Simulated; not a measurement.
All-electron atom: Rb II in [Ar] 3d10 4s2 4p5.5 4f0.5 (fractional occupations, a model configuration). All-electron calculation, Dirac Kohn-Sham, LDA (Slater exchange, Perdew-Wang correlation), spin-unpolarised, spherical densities, point nucleus; open shells fill j = l - 1/2 first. Program: a radial shooting solver on a logarithmic mesh with Libxc functionals.

Normalised radial functions P(r) = r R(r) (large component), r in bohr:

```
   r/bohr * 3d3/2 (the largest magnitude, 1.38, reaches the edge; | marks zero)
 0.004164 *
 0.004926 *
 0.005781 *
 0.006784 *
 0.007961 *
 0.009342 *
  0.01096 *
  0.01287 *
   0.0151 *
  0.01772 *
  0.02079 *
   0.0244 *
  0.02863 |*
   0.0336 |*
  0.03943 |*
  0.04627 | *
   0.0543 |  *
  0.06423 |    *
  0.07538 |      *
  0.08846 |         *
   0.1038 |            *
   0.1218 |                 *
    0.143 |                      *
   0.1678 |                            *
   0.1969 |                                   *
    0.231 |                                          *
   0.2711 |                                               *
   0.3182 |                                                    *
   0.3734 |                                                      *
   0.4381 |                                                     *
   0.5142 |                                                  *
   0.6034 |                                            *
   0.7081 |                                    *
   0.8376 |                            *
   0.9829 |                    *
    1.153 |             *
    1.354 |       *
    1.588 |   *
    1.864 | *
    2.188 |*
    2.567 *
    3.013 *
    3.535 *
    4.149 *
    4.868 *
    5.713 *
    6.705 *
    7.868 *
    9.233 *
    10.92 *
    12.82 *
    15.04 *
    17.65 *
    20.71 *
    24.31 *
    28.52 *
    33.47 *
```

3d3/2: eigenvalue -116.38 eV, 0 radial nodes, <r> = 0.523 bohr, 90 % of the charge inside 0.853 bohr.

The run behind this took 0.2 s on one thread (processor not recorded).
